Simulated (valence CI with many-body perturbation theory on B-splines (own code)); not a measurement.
Ac LXXV in three bases

Computed by relativistic CI+MBPT: five valence electrons over a frozen Dirac-Fock core [Ne], a basis of 9 s, 9 p, 8 d, 6 f, 3 g, 1 h functions for each j, with the one-electron correlation potential Σ1 (screened to all orders), the two-electron term Σ2, the three-electron term Σ3, Breit, model QED; selected single and double excitations, second order for the rest, scaled by the run's own slope (own B-spline code, finite nucleus).

The last digits are not significant, and no measured levels were compared; by estimate large intervals hold to a few tenths of a per cent, small ones and those within an open d or f shell to about a per cent. Among the levels kept, up to 1200 cm⁻¹ of a level comes from second order outside the variational space, and about a tenth of that is noise between levels of different J, which matters for small intervals.

The reference run has the lowest level (3s^2 3p1/2^2 3p3/2) J=3/2 and an ionisation energy of 9445.14 eV. Its largest variational space holds 20000 state functions.

Levels are named by their leading jj configuration (3d3/2^4 stands for four electrons in 3d with j = 3/2), which in mixed levels can hold well under half, so a name can repeat and another be missing. Letters in brackets count levels of one name in rising energy.

Changed runs:
A. basis 6 s, 6 p, 5 d, 3 f, 1 g
B. basis 5 s, 5 p, 4 d, 2 f

Excitation energies of the reference run in cm⁻¹, and shifts in cm⁻¹:

| Level | Reference | A | B |
| --- | --- | --- | --- |
| (3s^2 3p1/2^2 3d3/2) J=3/2 | 2353060 | +259 | +695 |
| (3s^2 3p1/2^2 3d5/2) J=5/2 | 4036040 | +387 | +1039 |
| (3s^2 3p1/2 3p3/2^2) J=3/2 | 6927170 | -140 | -484 |
| (3s^2 3p1/2 3p3/2^2) J=5/2 | 7040740 | +35 | +77 |
| (3s^2 3p1/2 3p3/2^2) J=1/2 | 7200500 | +26 | +188 |
| (3s 3p1/2^2 3p3/2^2) J=5/2 | 8843210 | -198 | -562 |
| (3s 3p1/2^2 3p3/2^2) J=3/2 | 9104860 | -79 | -310 |
| (3s 3p1/2^2 3p3/2^2) J=1/2 | 9157490 | -101 | -160 |
| (3s^2 3p1/2 3p3/2 3d3/2) J=5/2 [a] | 9244330 | +127 | +156 |
| (3s^2 3p1/2 3p3/2 3d3/2) J=1/2 [a] | 9284790 | +23 | -75 |
| (3s^2 3p1/2 3p3/2 3d3/2) J=3/2 [a] | 9297290 | +84 | +129 |
| (3s^2 3p1/2 3p3/2 3d3/2) J=7/2 | 9365390 | +362 | +1006 |
| Ionisation energy (eV) | 9445.14 | -0.039 | -0.16 |

Time and hardware: 3 timed runs behind this needed 15 to 30 s of wall time each, on one thread of Arm Neoverse V2. The hosts were shared, so the times are rough.
